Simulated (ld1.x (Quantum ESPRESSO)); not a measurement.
## Transferability test, PAW potential for Ho

holmium, PAW, made with ld1.x (Quantum ESPRESSO) 7.5 (PBE, scalar-relativistic). Core [Kr] 4d10, reference 4f10.5 5s2 5p6 5d0.5 6s2 6p0. Waves: 5s (bound): rcut 1.65, rcutus 1.80 bohr; 6s (bound): rcut 1.65, rcutus 1.80 bohr; 5p (bound): rcut 2.15, rcutus 2.95 bohr; 6p (bound, empty): rcut 2.15, rcutus 2.95 bohr; 5d (bound): rcut 2.60, rcutus 2.80 bohr; 5d channel at 2.65 Ry: rcut 2.60, rcutus 2.80 bohr; 4f (bound): rcut 0.55, rcutus 0.65 bohr; 4f channel at 0.85 Ry: rcut 0.55, rcutus 0.65 bohr. Local part: all-electron potential smoothed inside 1.15 bohr (lloc = -1). Core correction: Bessel-smoothed model core, default radius (core density twice the valence density). Augmentation charge: BG, radius 0.65 bohr.

Energies are relative to the spin-unpolarised reference configuration 4f10.5 5s2 5p6 5d0.5 6s2 6p0; without spin polarisation the order of configurations can differ from experiment. Not all tests gave a result: test run stopped at test 4 of 7 (negative rho).

Its overlap operator is not positive definite in a basis up to 400 Ry (lowest eigenvalue p -1.05), so the file is unfit for use: the generalised eigenproblem breaks down once the basis is large enough, and its test numbers describe a broken file.

```tsv
valence configuration	charge	ΔE all-electron (eV)	error AE − PS (meV)
4f11 5s2 5p6 5d0 6s2 6p0	0	-1.668	-110
4f11 5s2 5p6 5d0 6s1 6p0	+1	4.641	-113
4f11 5s2 5p6 5d0 6s0 6p0	+2	16.451	-113
```

Levels in the configuration 4f11 5s2 5p6 5d0 6s0 6p0:

| level | all-electron (eV) | pseudo (eV) |
| --- | --- | --- |
| 4f | -17.279 | -16.861 |
| 5s | -64.666 | -64.661 |
| 5p | -40.082 | -39.592 |

Note: ghost state, extra bound levels that the all-electron valence spectrum of the same l lacks: s at -454.4 eV (p not tested). A true bound ghost makes a file unfit for plane-wave use.

Cost: the calculation behind this took 2.8 s on one thread (processor not recorded).
